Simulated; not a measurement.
Problem. The astatine ion At2+ is in [Hg] 6p3. Method: scalar-relativistic Kohn-Sham, r2SCAN, spin-polarised, spherical densities, finite nucleus; meta-GGA in the generalised Kohn-Sham scheme; Fermi nuclear charge, rms radius of each element as measured or else 0.836 A^(1/3) + 0.57 fm; computed with a radial shooting solver on a logarithmic mesh with Libxc functionals. Open shells are filled with parallel spins first. One electron is removed from 5d, 5p, 6s, 6p in turn, with full relaxation. Which removal costs least, and what does each cost?

Solution. 6p 28.954 eV; 6s 40.526 eV; 5d 66.977 eV; 5p 147.20 eV. The 6p electron leaves first.

Cost: 5 timed runs behind this took 0.24 to 0.26 s of wall time each (median 0.25 s), on one thread (processor not recorded).
